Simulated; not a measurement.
Species: Md LVII. Configuration: [Kr] 4d9.

Method: non-relativistic Kohn-Sham, LB94 model potential, spin-polarised, spherical densities, point nucleus; open shells are filled with parallel spins first (spin-orbit coupling, left out, can overturn this in heavy ions); relativity is left out, which matters for an element this heavy; computed with a radial shooting solver on a logarithmic mesh with Libxc functionals.

Energy parts (hartree):
kinetic: 29745.2582
electron-nucleus: -65179.1975
Hartree: 6092.7569
(The LB94 potential has no energy functional, so no total or exchange-correlation energy is given.)

Orbitals (lengths in bohr, moments of r in powers of bohr; r(max) is where P^2 peaks):
| orbital | occ. | eigenvalue (hartree) | r(max) |
|---|---|---|---|
| 1s down | 1 | -4599.158 | 0.009937 |
| 1s up | 1 | -4599.155 | 0.009937 |
| 2s up | 1 | -902.7796 | 0.05360 |
| 2s down | 1 | -902.7475 | 0.05360 |
| 2p up | 3 | -879.7534 | 0.04142 |
| 2p down | 3 | -879.7360 | 0.04142 |
| 3s up | 1 | -312.1284 | 0.1432 |
| 3s down | 1 | -312.1281 | 0.1432 |
| 3p up | 3 | -300.9695 | 0.1339 |
| 3p down | 3 | -300.9593 | 0.1339 |
| 3d up | 5 | -280.2252 | 0.1039 |
| 3d down | 5 | -280.1893 | 0.1039 |
| 4s up | 1 | -147.1241 | 0.2957 |
| 4s down | 1 | -147.0288 | 0.2957 |
| 4p up | 3 | -141.8516 | 0.2901 |
| 4p down | 3 | -141.7574 | 0.2901 |
| 4d up | 5 | -132.3422 | 0.2731 |
| 4d down | 4 | -132.2579 | 0.2730 |
| 5s up | 0 | -86.16764 | 0.5207 |
| 5s down | 0 | -86.12289 | 0.5208 |
| 5p up | 0 | -83.55373 | 0.5204 |
| 5p down | 0 | -83.51027 | 0.5205 |

The highest occupied level is 4d down at -3598.9 eV. The electron density at the nucleus is 7.462e+05 e/bohr^3.

Cost: the run behind this needed 0.26 s on one thread (processor not recorded).
